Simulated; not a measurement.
Calculated with an electronic-structure code (gas phase, PBE0-D4/def2-TZVP geometries, no zero-point term in ΔE). CCSD(T)/CBS is the MP2 limit (def2-TZVPP, def2-QZVPP) plus CCSD(T) − MP2 in def2-TZVPP, frozen cores. DFT in def2-TZVPP. def2 core potentials past Kr. For Te outer-core shells are correlated without core-valence functions, which leaves a few kJ/mol of doubt a bond. Each species was taken in one conformer, which may not be the lowest.

Reaction (isomerisation): `FC1([TeH])CO1` → `O=CC(F)[TeH]`

`FC1([TeH])CO1`:

Cartesian coordinates in Å:
```
F 0.016 -0.740 -1.540
C 0.085 -0.122 -0.338
Te 1.577 1.408 -0.283
C -1.129 -0.058 0.462
O -0.052 -0.973 0.729
H 2.792 0.281 -0.291
H -1.266 0.727 1.200
H -2.024 -0.523 0.061
```

`O=CC(F)[TeH]`:

Z-matrix (Å, degrees):
```
C
C 1 1.499
Te 1 2.170 2 106.2
F 1 1.352 2 112.7 3 -124.2
H 1 1.096 2 110.5 3 111.9
O 2 1.197 1 124.1 3 109.6
H 2 1.110 1 113.1 3 -69.4
H 3 1.657 1 91.9 2 -48.6
```

Problem. Is it downhill or uphill in electronic energy at CCSD(T)/CBS, and by how much? (Best estimate.)

Solution. The program gave: Downhill: ΔE = -77.2 kJ/mol.

Problem. What do these levels give: revPBE-D4, PBE0-D4, PBE-QIDH, CAM-B3LYP, HF/def2-SVP, CCSD(T)/def2-TZVPP? (Estimate.)

Solution. Computed: revPBE-D4 -75.4, PBE0-D4 -67.6, PBE-QIDH -67.6, CAM-B3LYP -75.6, HF/def2-SVP -91.0, CCSD(T)/def2-TZVPP -77.2 kJ/mol.

Problem. What do rigid-rotor, harmonic-oscillator terms from PBE0-D4/def2-TZVP frequencies (298.15 K, 1 bar) make of the CCSD(T)/CBS value? (Estimate.)

Solution. Computed: ΔZPE = -1.1 kJ/mol, ΔH = -77.5 kJ/mol, ΔS = 6 J/(mol·K), ΔG = -79.4 kJ/mol.

Largest T1 diagnostic among the species: 0.014.

Leaving LDA and LC-ωPBE aside and taking each functional with its dispersion term where it has one, the values, not all of them listed here, spread over 25.9 kJ/mol, from BLYP-D4 to ωB97X-V. LDA lies +15.1 kJ/mol from PBE without D4. From PBE to PBE0 (25 % exact exchange), in def2-TZVPP and without D4, ΔE moves by +4.0 kJ/mol.

Wall-clock times of runs on species here (8 atoms): revPBE-D4/def2-TZVPP single point (2 runs), 1.4 to 1.8 s each; PBE-D4/def2-TZVPP single point (2 runs), 1.8 to 2.2 s each; PBE0-D4/def2-TZVPP single point (2 runs), 2.1 to 2.6 s each; CCSD(T)/def2-SVP single point (2 runs), 5.5 to 7 s each; PBE0-D4/def2-TZVP relaxation (2 runs), 36 to 38 s each; CCSD(T)/def2-TZVPP single point (2 runs), 2.3 to 2.9 min each. They ran on 4 threads of Arm Neoverse V1 or Arm Neoverse V2. The hosts were shared, and the program was a development build.
